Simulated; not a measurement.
Nudged elastic band run: C2H10AlNSi

Input file:

```yaml
crystal:
  periodic: [false, false, false]
  atoms:
    - { symbol: C, position_ang: [-1.542358, -0.480564, 0.98204] }
    - { symbol: Si, position_ang: [0.323489, -0.192771, 0.92116] }
    - { symbol: "N", position_ang: [1.104194, -1.696347, 0.487559] }
    - { symbol: C, position_ang: [0.691162, 1.258641, -0.243738] }
    - { symbol: Al, position_ang: [-0.049115, 1.068032, -2.047476] }
    - { symbol: H, position_ang: [-1.798647, -1.217975, 1.756222] }
    - { symbol: H, position_ang: [-1.92874, -0.873774, 0.026081] }
    - { symbol: H, position_ang: [-2.092418, 0.44753, 1.201458] }
    - { symbol: H, position_ang: [0.843373, 0.112934, 2.297852] }
    - { symbol: H, position_ang: [0.970144, -2.088309, -0.444451] }
    - { symbol: H, position_ang: [2.068323, -1.841364, 0.783965] }
    - { symbol: H, position_ang: [1.792323, 1.334106, -0.311656] }
    - { symbol: H, position_ang: [0.331943, 2.198201, 0.210971] }
    - { symbol: H, position_ang: [0.379008, -0.189127, -2.952177] }
    - { symbol: H, position_ang: [-1.114481, 2.110087, -2.63831] }
basis:
  gaussian: { orbitals: def2-mTZVP }
hamiltonian:
  xc: pbe
neb:
  order_check: false
  images: 7
  f_tol: 0.03
  max_iterations: 60
  initial_path: idpp
  final_atoms:
    - { symbol: C, position_ang: [-1.473777, -0.37021554, 1.52161193] }
    - { symbol: Si, position_ang: [0.24039842, -0.00522983, 0.83607472] }
    - { symbol: "N", position_ang: [0.54281662, -1.21720652, -0.54381685] }
    - { symbol: C, position_ang: [0.46058964, 1.52491992, -0.17795967] }
    - { symbol: Al, position_ang: [0.70435644, 0.40472109, -1.86511095] }
    - { symbol: H, position_ang: [-1.55019821, -1.38751044, 1.93403546] }
    - { symbol: H, position_ang: [-2.24490951, -0.25485688, 0.74409658] }
    - { symbol: H, position_ang: [-1.72133949, 0.33473498, 2.32957233] }
    - { symbol: H, position_ang: [1.30538278, -0.31365162, 1.85068478] }
    - { symbol: H, position_ang: [1.39693813, -1.77607779, -0.45447067] }
    - { symbol: H, position_ang: [-0.22050676, -1.87131966, -0.74173166] }
    - { symbol: H, position_ang: [1.34531018, 2.11816855, 0.09452708] }
    - { symbol: H, position_ang: [-0.41357096, 2.19172788, -0.18369772] }
    - { symbol: H, position_ang: [2.1884441, 0.30618744, -2.48527897] }
    - { symbol: H, position_ang: [-0.58173438, 0.2649084, -2.82903637] }
```

Command:

```bash
$ dft run input.yaml --threads 2 --pin off --max-ram 3072MiB --backend cpu --events-out ev --progress --plain --runs-dir out
```

Output, in part (warnings, iteration lines, the closing report on the highest movable image, with atoms numbered from 0):

```
NEB end point (image 0): max|allowed force component| = 6.170e-3 eV/Å (the criterion of neb.relax_end_points is 1.000e-2)
NEB end point (image 8): max|allowed force component| = 1.124e-2 eV/Å (the criterion of neb.relax_end_points is 1.000e-2)
NEB iter   1: max|band force component| = 8.864e-1 eV/Å  barrier→ = 0.2114 eV  barrier← = 1.0540 eV  Δτ_max = 0.2000 Å  (267 SCF iters)
NEB iter   2: max|band force component| = 5.442e-1 eV/Å  barrier→ = 0.0323 eV  barrier← = 0.8749 eV  Δτ_max = 0.1974 Å  (202 SCF iters)
NEB iter   3: max|band force component| = 3.742e-1 eV/Å  barrier→ = 0.0121 eV  barrier← = 0.8546 eV  CI = image 2  Δτ_max = 0.1747 Å  (209 SCF iters)
NEB iter   4: max|band force component| = 3.286e-1 eV/Å  barrier→ = 0.0068 eV  barrier← = 0.8494 eV  CI = image 1  Δτ_max = 0.1874 Å  (210 SCF iters)
NEB iter   5: max|band force component| = 3.700e-1 eV/Å  barrier→ = 0.0065 eV  barrier← = 0.8491 eV  CI = image 1  Δτ_max = 0.0945 Å  (204 SCF iters)
NEB iter   6: max|band force component| = 2.291e-1 eV/Å  barrier→ = 0.0069 eV  barrier← = 0.8494 eV  CI = image 1  Δτ_max = 0.0811 Å  (208 SCF iters)
NEB iter   7: max|band force component| = 8.525e-2 eV/Å  barrier→ = 0.0070 eV  barrier← = 0.8495 eV  CI = image 1  Δτ_max = 0.0636 Å  (211 SCF iters)
NEB iter   8: max|band force component| = 5.832e-2 eV/Å  barrier→ = 0.0069 eV  barrier← = 0.8495 eV  CI = image 1  Δτ_max = 0.0440 Å  (218 SCF iters)
NEB iter   9: max|band force component| = 4.611e-2 eV/Å  barrier→ = 0.0067 eV  barrier← = 0.8493 eV  CI = image 1  Δτ_max = 0.0930 Å  (211 SCF iters)
NEB iter  10: max|band force component| = 1.435e-1 eV/Å  barrier→ = 0.0068 eV  barrier← = 0.8493 eV  CI = image 1  Δτ_max = 0.0394 Å  (206 SCF iters)
NEB iter  11: max|band force component| = 6.125e-2 eV/Å  barrier→ = 0.0068 eV  barrier← = 0.8493 eV  CI = image 1  Δτ_max = 0.0339 Å  (208 SCF iters)
NEB iter  12: max|band force component| = 4.010e-2 eV/Å  barrier→ = 0.0065 eV  barrier← = 0.8491 eV  CI = image 1  Δτ_max = 0.0166 Å  (203 SCF iters)
NEB iter  13: max|band force component| = 2.428e-2 eV/Å  barrier→ = 0.0065 eV  barrier← = 0.8490 eV  CI = image 1  Δτ_max = 0.0000 Å  (422 SCF iters)
Total energy: -18190.59055375 eV, -668.4918728251 hartree
Atom 0 at    -1.548620    -0.340269     1.143240 Å, force    -0.003432     0.003660    -0.001705 eV/Å
Atom 1 at     0.320199    -0.189237     0.903588 Å, force     0.001746    -0.007359    -0.000861 eV/Å
Atom 2 at     1.018973    -1.687869     0.339455 Å, force     0.005200     0.012665     0.005925 eV/Å
Atom 3 at     0.670589     1.223507    -0.304498 Å, force     0.003229     0.000280    -0.002362 eV/Å
Atom 4 at     0.009093     0.941200    -2.126824 Å, force    -0.002050    -0.000859     0.000777 eV/Å
Atom 5 at    -1.783525    -1.112643     1.890524 Å, force     0.000137    -0.001116     0.001138 eV/Å
Atom 6 at    -2.060285    -0.630958     0.210700 Å, force    -0.000238    -0.000534     0.000124 eV/Å
Atom 7 at    -1.996003     0.606383     1.485642 Å, force     0.001649    -0.002416    -0.000843 eV/Å
Atom 8 at     0.944260     0.055068     2.251196 Å, force    -0.000582    -0.000234    -0.000670 eV/Å
Atom 9 at     1.166583    -1.861819    -0.652887 Å, force    -0.001648    -0.002796     0.002448 eV/Å
Atom 10 at     1.740289    -2.142047     0.893991 Å, force    -0.002881    -0.003538    -0.005491 eV/Å
Atom 11 at     1.769402     1.338428    -0.343835 Å, force    -0.001056     0.000453     0.001258 eV/Å
Atom 12 at     0.255641     2.162545     0.099371 Å, force    -0.000641     0.001834     0.000447 eV/Å
Atom 13 at     0.594814    -0.284273    -2.985592 Å, force    -0.000381    -0.000743     0.000008 eV/Å
Atom 14 at    -1.123209     1.871284    -2.774571 Å, force     0.000948     0.000706    -0.000193 eV/Å
Dipole moment:     0.210001     0.044865     0.010577 e Å
```

It converged. The top lies less than 8 meV above the higher end, about what the thresholds resolve: that end is a shoulder or a very shallow well. A vibrational analysis at the climbing image gives one clearly imaginary mode, 94i cm⁻¹: a first-order saddle point.

Final band (atoms are numbered from 1 in the order of the input):

| image | path coordinate (Å) | energy (kcal/mol) | N3–Al5 (Å) | dihedral C4–Si2–N3–H10 (°) |
| --- | --- | --- | --- | --- |
| 0 | 0.00 | 0.0 | 3.92 | -55 |
| 1 | 0.86 | 0.1 | 3.74 | -27 |
| 2 | 1.66 | -0.4 | 3.58 | 9 |
| 3 | 2.46 | -2.4 | 3.30 | 40 |
| 4 | 3.25 | -6.2 | 2.81 | 59 |
| 5 | 4.05 | -14.6 | 2.28 | 74 |
| 6 | 4.85 | -18.7 | 2.11 | 91 |
| 7 | 5.64 | -19.3 | 2.10 | 103 |
| 8 | 6.44 | -19.4 | 2.10 | 113 |

Run time: 3.4 min on 2 threads of Intel(R) Xeon(R) Platinum 8488C (Sapphire Rapids) (shared host), peak memory 0.21 GiB.
